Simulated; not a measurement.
Ionisation ladder of molybdenum, from Mo10+ to Mo17+. Each ion is in the ground configuration listed by NIST, and IE = E(next ion) - E(this ion). All-electron calculation, Dirac Kohn-Sham, PBE, spin-unpolarised, spherical densities, finite nucleus; open shells are shared between the two j in proportion to 2j + 1; Fermi nuclear charge, rms radius 4.4091 fm. Program: a radial shooting solver on a logarithmic mesh with Libxc functionals.

species      configuration  E (hartree)  IE, Delta-SCF (eV)  IE, NIST (eV)       kind  error (eV)
Mo10+    [Ar] 3d10 4s2 4p2  -4018.45668              206.94            209     theory        -2.4
Mo11+    [Ar] 3d10 4s2 4p1  -4010.85171              228.10          230.3  semi-emp.        -2.2
Mo12+        [Ar] 3d10 4s2  -4002.46922              281.20          279.1  semi-emp.        +2.1
Mo13+        [Ar] 3d10 4s1  -3992.13548              304.32         302.60       exp.        +1.7
Mo14+            [Ar] 3d10  -3980.95187              544.01          544.0  semi-emp.        0.0
Mo15+             [Ar] 3d9  -3960.95996              597.10            591     theory        +6.1
Mo16+             [Ar] 3d8  -3939.01710              651.85            646     theory        +5.9
Mo17+             [Ar] 3d7  -3915.06195              708.25            702     theory        +6.2

Reference values: NIST Atomic Spectra Database (exp. = measured, semi-emp. = semi-empirical, theory = theoretical value adopted there). Errors are taken from the NIST values before rounding. The ionisation energy per charge of the ion left behind rises most, in proportion, at Mo14+ ([Ar] 3d10), from 21.737 to 36.267 eV. Against the entries that are not theoretical the mean signed error is +0.1 % and the largest -0.9 %. Spin polarisation and multiplet splitting are left out, so open shells lie too high by an amount that depends on their filling. Sharing an open shell by 2j + 1 raises it above the true ground level by a part of the spin-orbit splitting, which enters the differences from NIST.

Beside tabulated values, note that spin-unpolarised runs miss the spin-polarisation part of the exchange energy of open shells.

Timing: 9 timed runs behind this needed 0.1 to 5.5 s of wall time each (median 0.11 s), on one thread (processor not recorded).
